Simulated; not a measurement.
Neutral berkelium inside a hard spherical wall (all orbitals vanish at R), configuration held at [Rn] 5f9 7s2 and not refilled when levels cross. All-electron calculation, scalar-relativistic Kohn-Sham, LDA (Slater exchange, Perdew-Wang correlation), spin-polarised, spherical densities, finite nucleus; open shells are filled with parallel spins first (spin-orbit coupling, left out, can overturn this in heavy ions); Fermi nuclear charge, rms radius 5.82 fm (estimated from 0.836 A^(1/3) + 0.57 fm). Program: a radial shooting solver on a logarithmic mesh with Libxc functionals. Eigenvalues in eV for spin up, with the zero of energy where the potential of the charges vanishes at infinity; a dash marks a level that is unbound or too diffuse for the functional's potential to be trusted. A positive occupied level is held by the wall or, in an anion where self-interaction has pushed it up, behind a barrier. The pressure on the wall is -dE/dV.

| R (bohr) | E (hartree) | kinetic (hartree) | e(6s) | e(6p) | e(5f) | e(7s) | e(6d, empty) | e(7p, empty) | pressure (GPa) |
|---|---|---|---|---|---|---|---|---|---|
| free | -32032.7225 | 38508.900 | -55.554 | -24.703 | -4.793 | -4.245 | -1.288 | -0.990 | 0 |
| 20 | -32032.7225 | 38508.900 | -55.554 | -24.703 | -4.793 | -4.245 | -1.288 | -0.989 | < 0.0001 |
| 15 | -32032.7225 | 38508.901 | -55.553 | -24.701 | -4.792 | -4.244 | -1.286 | -0.970 | 0.000101 |
| 8 | -32032.7093 | 38509.006 | -55.032 | -24.190 | -4.279 | -3.760 | -0.729 | 0.330 | 0.476 |
| 7 | -32032.6872 | 38509.142 | -54.525 | -23.698 | -3.777 | -3.189 | -0.177 | 1.519 | 1.66 |
| 6 | -32032.6271 | 38509.454 | -53.597 | -22.815 | -2.855 | -1.924 | 0.894 | 3.934 | 6.25 |
| 4 | -32031.8400 | 38513.004 | -47.906 | -17.554 | 3.075 | 9.741 | 8.492 | 22.991 | 167 |
| 3.5 | -32030.9639 | 38516.860 | -43.844 | -13.613 | 7.559 | 20.159 | 14.462 | 38.160 | 492 |
| 3 | -32028.8671 | 38525.732 | -36.494 | -5.835 | 15.933 | 41.489 | 26.106 | 66.968 | 1680 |
| 2.5 | -32023.2212 | 38547.948 | -21.772 | 11.548 | 32.540 | 89.042 | 51.482 | 126.66 | 6890 |

Time and hardware: 10 timed runs behind this needed 0.3 to 0.37 s of wall time each (median 0.33 s), on one thread (processor not recorded).
